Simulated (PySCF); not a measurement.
# Ac(OH)3 relaxed at several levels

Computed with PySCF 2.14.0, def2-SVP on the ligands, density fitting, scalar-relativistic core potentials, no spin-orbit coupling, vacuum. Each row is relaxed at its own level from the same template. Distances are means of the shortest metal–ligand contacts, charges and spins Mulliken's; removal energies are rigid, with the ligand's formal charge and no counterpoise, so too large; for an anion taken off a cation in vacuum most of it is the attraction of opposite charges, and multiply charged cations can part far more cheaply with an electron moved from ligand to metal.

```json
{"level": "PBE0", "basis on the metal": "Stuttgart RSC 1997 with ECP60", "point group": "C3v", "M–OH (Å)": "2.225", "charge on M (e)": "1.03", "dipole (D)": "2.45", "HOMO–LUMO gap (eV)": "6.26", "removal of one OH (eV)": "10.56", "strongest infrared band, degenerate modes summed (cm⁻¹)": "396", "unstable modes (below −25 cm⁻¹)": "0"}
```

Task: What does the calculation give for PBE, Stuttgart RSC 1997 with ECP60?

Result: point group: C3v, M–OH (Å): 2.230, charge on M (e): 0.80, dipole (D): 2.34, HOMO–LUMO gap (eV): 4.10, removal of one OH (eV): 10.76, strongest infrared band, degenerate modes summed (cm⁻¹): 369, unstable modes (below −25 cm⁻¹): 0.
```xyz
7

Ac    0.0000    0.0000   -0.6188
O     2.1289    0.0000    0.0454
H     2.9832    0.0000    0.5020
O    -1.0644    1.8437    0.0454
H    -1.4916    2.5836    0.5020
O    -1.0644   -1.8437    0.0454
H    -1.4916   -2.5836    0.5020
```

One start shape was tried for each, so a minimum needn't be the lowest isomer.

Time and hardware: 8 timed runs behind this (inputs of 7 atoms) took 1.6 to 66 s of wall time each (median 40 s), on 4 threads of Arm Neoverse V1 or Arm Neoverse V2. The hosts were shared, so the times are rough.
